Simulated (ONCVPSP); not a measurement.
## Cutoff test, tin (Sn), ONCV

```json
{
  "Element": "tin (Sn)",
  "Generator": "ONCVPSP 4.0.1",
  "Type": "optimised norm-conserving Vanderbilt (ONCV)",
  "Functional": "PBE",
  "Relativity": "scalar-relativistic",
  "Frozen core": "[Kr]",
  "Valence charge": "14",
  "Reference configuration": "4d10 5s2 (charge +2)",
  "Partial waves": "5s: rc 1.55 bohr, ncon 3, nbas 7, qcut 4.1 1/bohr, 2 projectors, debl 2.4 Ha; p scattering state at 0.25 Ha: rc 1.80 bohr, ncon 4, nbas 8, qcut 4.2 1/bohr, 2 projectors, debl 2.5 Ha; 4d: rc 1.70 bohr, ncon 4, nbas 9, qcut 8.8 1/bohr, 2 projectors, debl 2.5 Ha",
  "Local potential": "polynomial inside 1.10 bohr (lpopt 5, dvloc0 0 Ha)",
  "Core correction": "none"
}
```

In the p channel the program set the typed energies aside and used 0.050, 2.550 Ha.

Q: For each optimised wave give the share of its norm inside rc, the residual kinetic energy above qcut (Ha) and the cutoffs (Ha) for errors of 10, 1, 0.1 and 0.01 mHa per electron.

A:

```json
{"wave": "5s", "norm inside rc": "0.163", "residual KE": "5.8e-03", "10 mHa": "4.5", "1 mHa": "54.1", "0.1 mHa": "69.9", "0.01 mHa": "114.5"}
{"wave": "s projector 2", "norm inside rc": "0.063", "residual KE": "1.0e-03", "10 mHa": "6.6", "1 mHa": "8.7", "0.1 mHa": "72.9", "0.01 mHa": "101.2"}
{"wave": "p projector 1", "norm inside rc": "0.092", "residual KE": "4.1e-04", "10 mHa": "3.9", "1 mHa": "7.0", "0.1 mHa": "52.8", "0.01 mHa": "66.1"}
{"wave": "p projector 2", "norm inside rc": "0.084", "residual KE": "2.5e-02", "10 mHa": "25.5", "1 mHa": "77.9", "0.1 mHa": "89.1", "0.01 mHa": "120.2"}
{"wave": "4d", "norm inside rc": "0.904", "residual KE": "5.8e-06", "10 mHa": "25.6", "1 mHa": "30.5", "0.1 mHa": "34.3", "0.01 mHa": "38.8"}
{"wave": "d projector 2", "norm inside rc": "0.070", "residual KE": "7.8e-06", "10 mHa": "22.9", "1 mHa": "29.3", "0.1 mHa": "34.1", "0.01 mHa": "38.9"}
```

The occupied waves need 54 Ha and 70 Ha for 1 and 0.1 mHa. Note: ghosts flagged at negative energy: s at -126.4 eV, d at -2067.3 eV; GHOST(+) flagged for p at 20.7 eV, s at 257.7 eV. A true bound ghost makes a file unfit for plane-wave use.

Timing: the ONCVPSP run behind this took 3.1 s on one thread (processor not recorded).
